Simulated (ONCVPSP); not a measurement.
**Reading a pseudo-wave (At)**

Columns: radius, all-electron u(r) and pseudo u(r) of the 5d shell (level -40.40 eV) of astatine in the configuration [Kr] 4d10 4f14 5s2 5p6 5d10 6s1.5 6p5.5; PBE, scalar-relativistic, ONCV scheme, ONCVPSP 4.0.1.

```csv
r (bohr),all-electron,pseudo
0.070,0.3349,0.0018
0.140,0.2328,0.0139
0.210,-0.2478,0.0454
0.280,-0.5384,0.1028
0.350,-0.5248,0.1886
0.420,-0.3047,0.3014
0.490,0.0009,0.4349
0.560,0.3096,0.5789
0.630,0.5772,0.7214
0.700,0.7860,0.8500
0.770,0.9339,0.9544
0.840,1.0260,1.0279
0.910,1.0717,1.0686
0.980,1.0806,1.0780
1.050,1.0620,1.0609
1.120,1.0238,1.0234
1.190,0.9724,0.9722
1.260,0.9129,0.9127
1.330,0.8492,0.8490
1.400,0.7840,0.7838
1.470,0.7195,0.7193
1.540,0.6570,0.6569
1.610,0.5975,0.5974
1.680,0.5415,0.5414
1.750,0.4894,0.4893
1.820,0.4412,0.4411
```

Task: How many radial nodes do the two functions have?

Result: The all-electron 5d function has n − l − 1 = 2; the pseudo-wave has 0, since the states of the same l below it are removed with the core.

Task: At about which radius was the pseudo-wave matched?

Result: 1.22 bohr. The columns agree to 0.0005 from 1.12 bohr on; several derivatives are matched, so the curves merge somewhat inside the radius.

Task: Where does each function peak?

Result: Outermost all-electron maximum near 0.98 bohr, pseudo maximum near 0.98 bohr (to the table’s step).

Task: Is the pseudo-wave norm-conserving?

Result: Yes: the ONCV scheme keeps the norm inside the radius equal to the all-electron one, which fixes the energy derivative of the logarithmic derivative at the level.

Timing: the ONCVPSP run behind this took 4.8 s of wall time on one thread (processor not recorded).
